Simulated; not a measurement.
Species: Ds. Configuration: [Rn] 5f14 6d9 7s1 (a chosen configuration; the ground configuration is not known).

All-electron calculation, scalar-relativistic Kohn-Sham, PBE, spin-unpolarised, spherical densities, finite nucleus; Fermi nuclear charge, rms radius 6.05 fm (estimated from 0.836 A^(1/3) + 0.57 fm). Program: a radial shooting solver on a logarithmic mesh with Libxc functionals.

Energy parts (eV):
| part | energy |
|---|---|
| total | -1215649.52 |
| kinetic | 1583842.49 |
| electron-nucleus | -3217586.90 |
| Hartree | 436033.83 |
| exchange-correlation | -17938.94 |

Orbitals (lengths in bohr, moments of r in powers of bohr):
| orbital | occ. | eigenvalue (eV) | <1/r> | <r> | <r^2> |
|---|---|---|---|---|---|
| 1s | 2 | -182918.4 | 178.5 | 0.01016 | 0.0001500 |
| 2s | 2 | -36898.06 | 42.17 | 0.04262 | 0.002185 |
| 2p | 6 | -28088.08 | 30.60 | 0.04255 | 0.002232 |
| 3s | 2 | -9832.189 | 15.10 | 0.1111 | 0.01419 |
| 3p | 6 | -7475.028 | 11.96 | 0.1202 | 0.01680 |
| 3d | 10 | -5985.830 | 10.80 | 0.1107 | 0.01431 |
| 4s | 2 | -2772.280 | 6.607 | 0.2371 | 0.06346 |
| 4p | 6 | -2008.922 | 5.424 | 0.2647 | 0.07953 |
| 4d | 10 | -1441.944 | 4.858 | 0.2733 | 0.08579 |
| 4f | 14 | -907.4374 | 4.503 | 0.2601 | 0.07802 |
| 5s | 2 | -699.5772 | 3.119 | 0.4699 | 0.2469 |
| 5p | 6 | -447.2227 | 2.567 | 0.5419 | 0.3294 |
| 5d | 10 | -242.9229 | 2.186 | 0.6136 | 0.4264 |
| 5f | 14 | -55.7048 | 1.730 | 0.7518 | 0.6607 |
| 6s | 2 | -118.0381 | 1.396 | 0.9748 | 1.059 |
| 6p | 6 | -52.6847 | 1.066 | 1.230 | 1.697 |
| 6d | 9 | -5.7076 | 0.6735 | 1.942 | 4.496 |
| 7s | 1 | -7.9646 | 0.4784 | 2.654 | 8.029 |

The highest occupied level is 6d at -5.708 eV. Summed over all electrons, <r^2> = 79.62 bohr^2, which gives a Langevin (diamagnetic) susceptibility term of -63.1 x 10^-6 cm^3/mol.

Run on one thread of a shared host, so times are rough (AMD EPYC 7R43 64-Core Processor): 0.2 s of CPU time, 0.2 s wall, 15 iterations on 2440 mesh points.
